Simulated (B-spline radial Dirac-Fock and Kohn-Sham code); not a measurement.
Ac²⁴⁺: eigenvalues, ΔSCF and the reference

System: the Ac²⁴⁺ ion in the configuration [Kr] 4d10 4f14 5s2 5p3.

The density-functional columns are spherical, spin-unpolarised Dirac-Kohn-Sham results without Breit or QED terms: −ε is minus the orbital energy of the initial state and ΔSCF the difference of two total energies. The reference in the last column comes from Dirac-Fock ΔSCF + Breit + QED. All numbers are from a B-spline atomic structure program, in eV; a selection of levels is shown. The Kohn-Sham columns are given as differences from the reference. For the 1s level of heavy atoms much of the gap between ΔSCF and the reference is the Breit and QED part, -655.3 eV here; for other levels the error of the functional can be larger.

```
level  LDA −ε − DF  LDA ΔSCF − DF  Dirac-Fock
    K        -94.1         +649.1    107379.9
   L1       -194.3          -42.0     20471.8
   L2       -125.8          +69.5     19702.9
   L3       -160.4           -3.2     16489.7
   M1       -121.3          -67.1      5612.5
   M2        -97.4          -39.5      5266.4
   M3        -98.7          -47.1      4524.6
   M4        -74.5          -14.3      3976.6
   M5        -77.2          -19.2      3825.5
   N1        -72.4          -43.0      1859.8
   N3        -60.7          -33.2      1510.1
   N4        -46.0          -18.3      1260.7
   N5        -46.0          -18.8      1224.4
   N6        -27.2           +0.7       897.5
   N7        -27.6            0.0       888.5
   O1        -13.5           +3.5       798.0
 O2,3        -11.8           +4.0       699.9
```

Values without a named source are computed, but for edge energies of neutral atoms, which are taken from tables.
